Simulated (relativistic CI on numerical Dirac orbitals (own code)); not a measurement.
## Es XXIII: sensitivity of the levels to the model

Base calculation: Dirac-Coulomb-Breit CI, orbitals from a KLI potential per configuration, model QED (radiative potential, 1s self-energy scaled to tabulated hydrogen-like ionisation energies), unscaled Slater integrals.

Configurations in the expansion (outside the closed core [Kr] 4d10 4f14): 5s2.5p6.5d9, 5s2.5p6.5d8.5f, 5s2.5p5.5d10, 5s2.5p6.5d8.6s, 5s2.5p6.5d8.5g, 5s.5p6.5d10, 5s2.5p5.5d9.5f, 5s2.5p6.5d8.6p, 5s2.5p6.5d7.5f.6s, 5s2.5p6.5d7.6s.6p, 5s2.5p6.5d8.6d, 5s2.5p5.5d9.5g, 5s.5p6.5d9.5f, 5s2.5p5.5d9.6s, 5s2.5p6.5d7.6s2, 5s2.5p6.5d6.5f.6s2, 5s2.5p6.5d6.5g.6s2, 5s2.5p5.5d7.5f.6s2. Double excitations out of closed p, d and f shells are left out; levels of such configurations are missing from the list, as are those of other unlisted configurations, and high levels can miss mixing partners.

Variants: (1) P86 correlation estimate; (2) configuration mixing switched off. Shifts of the energy above 5s2.5p6.5d9 2D_5/2, in cm⁻¹, for the lowest level and the first level of each name with at least 55 % of one term (blank where a level changes its place among those of its configuration and J or its character, or is not in the variant):

| Level | Base | Δ(1) | Δ(2) |
| --- | --- | --- | --- |
| 5s2.5p6.5d9 2D_5/2 | 0 | 0 | 0 |
| 5s2.5p6.5d9 2D_3/2 | 128845 | -2 | -1311 |
| 5s2.5p6.5d8.6s 4F_9/2 | 1080689 | +8630 | -9797 |
| 5s2.5p5.5d10 2P°_3/2 | 1090812 | +1201 | +89873 |
| 5s2.5p6.5d8.6s 2F_7/2 | 1094955 | +8629 | -9382 |
| 5s2.5p6.5d8.5f 4I°_15/2 | 1158879 | +1996 | -7421 |
| 5s2.5p6.5d8.5f 4H°_13/2 | 1169202 | +1995 | -7930 |
| 5s2.5p6.5d8.6s 4F_7/2 | 1208360 | +8629 | -9730 |
| 5s2.5p6.5d8.6s 4F_5/2 | 1210124 | +8630 | -9626 |
| 5s2.5p6.5d8.6s 4P_3/2 | 1227823 | +8631 | -9423 |
| 5s2.5p6.5d8.6s 2P_3/2 | 1239978 | +8631 | -9187 |
| 5s2.5p6.5d8.6s 2G_9/2 | 1241582 | +8631 | -9423 |
| 5s2.5p6.5d8.5f 4F°_3/2 | 1242767 | +1993 | -9515 |
| 5s2.5p6.5d8.6s 2G_7/2 | 1244545 | +8630 | -9203 |

At this charge energies of transitions that change n are usually good to better than 1 %, and those within a shell (Δn = 0) to a few per cent.

Ionisation energy from the two ground configurations alone: base 605.723 eV; P86 correlation estimate 607.715 eV. The NIST ASD value (theoretical) is 606 eV.

LS names give the leading component of a level, which can be under half, so a name can repeat, a term be missing and a line seem to break the LS rules.

Time and hardware: 3 timed runs behind this took 4.5 to 4.7 s of wall time each, on one thread of Intel Xeon Platinum 8259CL (Skylake/Cascade Lake). The hosts were shared with other jobs.
